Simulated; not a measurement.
Two members of one family ((ring)TiCl3), computed with an electronic-structure code in the gas phase; def2 core potentials for I, no spin–orbit coupling. Binding counts from free atoms in the multiplicity of their measured ground term, without zero-point energy. Names give formal oxidation states. A dash marks a value that wasn't run or was left out as unsound. The structures are stationary points that may keep the symmetry of their start. Remarks come from the PBE and PBE0 runs and from stability tests at other levels; not every state was tested. HOMO above LUMO (over both spins in singlets and doublets, within one spin in higher multiplets; at PBE or PBE0), or a gap under 0.15 eV within one spin, warns that the state may not be the lowest or that an electron is smeared out.

First: Ti(C5H4I)Cl3 (singlet, charge 0, PBE-D4/def2-SVP geometry).

```xyz
14

Ti    0.382    0.844   -0.838
C     0.768   -0.895    0.737
I     2.728   -1.535    1.081
C    -0.111   -1.414   -0.261
C    -1.319   -0.665   -0.191
C    -1.186    0.304    0.850
C     0.106    0.165    1.428
H     0.125   -2.212   -0.973
H    -2.183   -0.779   -0.856
H    -1.931    1.062    1.120
H     0.536    0.780    2.225
Cl    1.837    2.286    0.004
Cl   -1.173    2.126   -1.759
Cl    1.422   -0.067   -2.568
```

```json
{"level": "PBE-D4/def2-SVP", "HOMO (eV)": "-6.24", "LUMO (eV)": "-3.77", "gap (eV)": "2.48", "vertical IE (eV)": "–", "vertical triplet (eV)": "–", "binding per atom (eV)": "4.78"}
{"level": "PBE-D4/def2-TZVP", "HOMO (eV)": "-6.35", "LUMO (eV)": "-3.87", "gap (eV)": "2.48", "vertical IE (eV)": "8.65", "vertical triplet (eV)": "2.80", "binding per atom (eV)": "–"}
{"level": "r2SCAN-D4/def2-TZVP", "HOMO (eV)": "-6.60", "LUMO (eV)": "-3.87", "gap (eV)": "2.73", "vertical IE (eV)": "–", "vertical triplet (eV)": "2.77", "binding per atom (eV)": "–"}
{"level": "PBE0-D4/def2-SVP", "HOMO (eV)": "-7.38", "LUMO (eV)": "-3.04", "gap (eV)": "4.34", "vertical IE (eV)": "–", "vertical triplet (eV)": "–", "binding per atom (eV)": "4.60"}
{"level": "PBE0-D4/def2-TZVP", "HOMO (eV)": "-7.42", "LUMO (eV)": "-3.02", "gap (eV)": "4.40", "vertical IE (eV)": "9.01", "vertical triplet (eV)": "2.68", "binding per atom (eV)": "4.55"}
```

Metal–donor distances: 5 × C 2.36 to 2.38 Å, 3 × Cl 2.21 to 2.22 Å.

Second: Ti(C5H4F)Cl3 (singlet, charge 0, PBE-D4/def2-SVP geometry).

Cartesian coordinates in Å:
```
Ti 0.6305 -0.2739 -1.0547
C 0.4948 -0.0534 1.3581
F 1.5323 -0.3215 2.1433
C 0.2177 1.2124 0.7731
C -0.9732 1.0555 0.0032
C -1.4048 -0.3012 0.1123
C -0.4829 -1.0017 0.9427
H 0.8250 2.1167 0.8855
H -1.4473 1.8335 -0.6067
H -2.2670 -0.7423 -0.3996
H -0.4926 -2.0649 1.2008
Cl 2.3188 1.0984 -1.4656
Cl -0.5399 -0.2884 -2.9348
Cl 1.5885 -2.2690 -0.9576
```

Problem. Estimate the same table for the second.

Solution. 
```json
{"level": "PBE-D4/def2-SVP", "HOMO (eV)": "-6.52", "LUMO (eV)": "-3.76", "gap (eV)": "2.76", "vertical IE (eV)": "–", "vertical triplet (eV)": "–", "binding per atom (eV)": "4.96"}
{"level": "PBE-D4/def2-TZVP", "HOMO (eV)": "-6.65", "LUMO (eV)": "-3.87", "gap (eV)": "2.78", "vertical IE (eV)": "9.11", "vertical triplet (eV)": "2.96", "binding per atom (eV)": "–"}
{"level": "r2SCAN-D4/def2-TZVP", "HOMO (eV)": "-6.91", "LUMO (eV)": "-3.87", "gap (eV)": "3.04", "vertical IE (eV)": "–", "vertical triplet (eV)": "2.90", "binding per atom (eV)": "–"}
{"level": "PBE0-D4/def2-SVP", "HOMO (eV)": "-7.78", "LUMO (eV)": "-3.05", "gap (eV)": "4.73", "vertical IE (eV)": "–", "vertical triplet (eV)": "–", "binding per atom (eV)": "4.76"}
{"level": "PBE0-D4/def2-TZVP", "HOMO (eV)": "-7.81", "LUMO (eV)": "-3.02", "gap (eV)": "4.79", "vertical IE (eV)": "9.47", "vertical triplet (eV)": "2.79", "binding per atom (eV)": "4.70"}
```

Metal–donor distances: 5 × C 2.34 to 2.43 Å, 3 × Cl 2.21 to 2.22 Å. Remarks: gap within one spin near zero at PBE or PBE0 (+1 doublet), gap within one spin near zero at PBE or PBE0 (triplet).

Wall time of the runs with 14 atoms in the input: PBE-D4/def2-SVP single point (2 runs), 4.6 to 8.5 s each; PBE0-D4/def2-SVP single point (2 runs), 7 to 15 s each; PBE-D4/def2-SVP relaxation (2 runs), 18 to 49 s each; PBE-D4/def2-TZVP single point (7 runs), 9.5 s to 2.3 min each; r2SCAN-D4/def2-TZVP single point (4 runs), 23 s to 3 min each; PBE0-D4/def2-TZVP single point (7 runs), 23 s to 6 min each. They ran on 4 to 6 threads of AMD EPYC or Arm Neoverse V1. Launch command of the longest: `dft run in.yaml --threads 6 --pin off --events-out ev --progress --plain --max-ram 7833MiB`. This isn't a like-for-like benchmark. The hosts were shared, so the times are rough. The program was a development build.
